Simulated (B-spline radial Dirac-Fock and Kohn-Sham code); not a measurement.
Magnetic form factor of the 5d shell of Ac¹²⁺

System: Ac¹²⁺, [Xe] 4f14 5d9.

Level of theory: relativistic Hartree-Fock (Dirac-Fock) wave functions, averaged over the configuration; a B-spline atomic structure program. ⟨j_K⟩ is the integral of the 5d radial density with the spherical Bessel function j_K(4πsr), s = sin θ/λ.

| s (Å⁻¹) | ⟨j0⟩ | ⟨j2⟩ | ⟨j4⟩ |
| --- | --- | --- | --- |
| 0 | 1.0000 | 0.0000 | 0.0000 |
| 0.05 | 0.9828 | 0.0069 | 0.0000 |
| 0.1 | 0.9327 | 0.0266 | 0.0003 |
| 0.15 | 0.8541 | 0.0567 | 0.0012 |
| 0.2 | 0.7536 | 0.0935 | 0.0037 |
| 0.25 | 0.6392 | 0.1327 | 0.0083 |
| 0.3 | 0.5192 | 0.1700 | 0.0155 |
| 0.35 | 0.4015 | 0.2017 | 0.0256 |
| 0.4 | 0.2925 | 0.2250 | 0.0383 |
| 0.45 | 0.1970 | 0.2384 | 0.0530 |
| 0.5 | 0.1179 | 0.2414 | 0.0687 |
| 0.6 | 0.0117 | 0.2198 | 0.0991 |
| 0.7 | -0.0333 | 0.1731 | 0.1215 |
| 0.8 | -0.0365 | 0.1177 | 0.1309 |
| 0.9 | -0.0182 | 0.0669 | 0.1268 |
| 1 | 0.0057 | 0.0282 | 0.1120 |
| 1.1 | 0.0259 | 0.0037 | 0.0908 |
| 1.2 | 0.0386 | -0.0082 | 0.0676 |
| 1.4 | 0.0419 | -0.0070 | 0.0274 |
| 1.6 | 0.0286 | 0.0065 | 0.0040 |

Radial moments of the shell: ⟨r²⟩ = 0.9411, ⟨r⁴⟩ = 1.285, ⟨r⁶⟩ = 2.378 in powers of bohr.

Values without a named source are computed, but for edge energies of neutral atoms, which are taken from tables.
